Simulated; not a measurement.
Isolated molecules relaxed with PBE0-D4/def2-TZVP; ΔE leaves out vibrations. CBS: MP2 limit from def2 TZ/QZ plus the TZ coupled-cluster correction, frozen cores. This one scheme is used for every species. DFT in def2-TZVPP. Each species was taken in one conformer, which may not be the lowest. Close contacts that the SMILES don't draw, and that count in the energies: H···Al 2.01 Å in `[AlH2][S][AlH][SiH3]`.

`[AlH2][S][AlH][SiH3]` + `BS` → `B[S][AlH2]` + `[SiH3][AlH][SH]`  (ligand exchange at the Al–S bond)

`[AlH2][S][AlH][SiH3]`:

```xyz
10

Al    1.580    0.603   -0.370
S     0.457    2.291    0.576
Al   -1.068    0.905    1.195
Si   -0.882   -1.053   -0.284
H     2.055   -0.539    0.628
H     2.264    0.871   -1.770
H    -2.183    1.169    2.280
H    -0.485   -2.390    0.226
H     0.261   -0.644   -1.225
H    -2.001   -1.213   -1.255
```

`BS`:

```xyz
5

B     0.334   -0.199    0.430
S     0.040    0.665   -1.080
H     1.465   -0.215    0.806
H    -0.551   -0.728    1.025
H    -1.288    0.477   -1.181
```

`B[S][AlH2]`:

Z-matrix (Å, degrees):
```
B
S 1 1.787
H 1 1.193 2 117.2
H 1 1.194 2 121.5 3 180.0
Al 2 2.205 1 99.5 3 180.0
H 5 1.580 2 116.4 1 180.0
H 5 1.578 2 119.3 1 0.0
```

`[SiH3][AlH][SH]`:

```xyz
8

Si   -0.953   -0.556   -1.101
Al    0.793    0.405    0.318
S     0.399    0.444    2.467
H    -2.149   -0.964   -0.313
H    -0.445   -1.760   -1.820
H    -1.395    0.421   -2.137
H     2.175    0.992   -0.189
H     1.575    1.018    2.775
```

```
             level  ΔE (kcal/mol)
           BLYP-D4            5.1
         r2SCAN-D4            8.1
           ωB97X-V            6.0
          PBE-QIDH            7.2
  CCSD(T)/def2-SVP            5.4
     HF/def2-TZVPP            0.0
SCS-MP2/def2-TZVPP            4.9
      HF/CBS(def2)            0.0
```

What does CCSD(T)/CBS give? (Best estimate.)

The calculation gave: +6.3 kcal/mol. The listed levels differ from it by -1.2, 1.8, -0.3, 0.9, -0.9, -6.3, -1.4, -6.3 kcal/mol.

Largest T1 diagnostic among the species: 0.015.

In def2-TZVPP, CCSD(T) changes the Hartree–Fock value by +5.9 kcal/mol (the triples alone add +1.1 kcal/mol) and MP2 changes it by +6.1 kcal/mol. At CCSD(T), def2-SVP lies −0.8 kcal/mol from the extrapolated value and def2-TZVPP −0.3 kcal/mol. Leaving LDA and LC-ωPBE aside and taking each functional with its dispersion term where it has one, the values, not all of them listed here, spread over 4.0 kcal/mol, from B2PLYP to PBE-D4. LDA lies +3.7 kcal/mol from PBE without D4.

CCSD(T)/CBS has its own doubt, a few kJ/mol and more with outer-core shells, so smaller differences from it don't rank the levels.

Wall times of runs on species here (5 to 10 atoms): CCSD(T)/def2-SVP single point (4 runs), 0.3 to 4.2 s each; PBE-D4/def2-TZVPP single point (4 runs), 0.66 to 6 s each; PBE0-D4/def2-TZVPP single point (4 runs), 0.55 to 8.5 s each; r2SCAN-D4/def2-TZVPP single point (4 runs), 1.2 to 13 s each; PBE0-D4/def2-TZVP relaxation (4 runs), 4.1 s to 2.3 min each; PBE0-D4/def2-TZVP vibrational analysis (4 runs), 8 s to 4.4 min each. They ran on 2 threads of various AMD EPYC and Arm Neoverse processors. The hosts were shared, so the times are rough. The program was a development build.
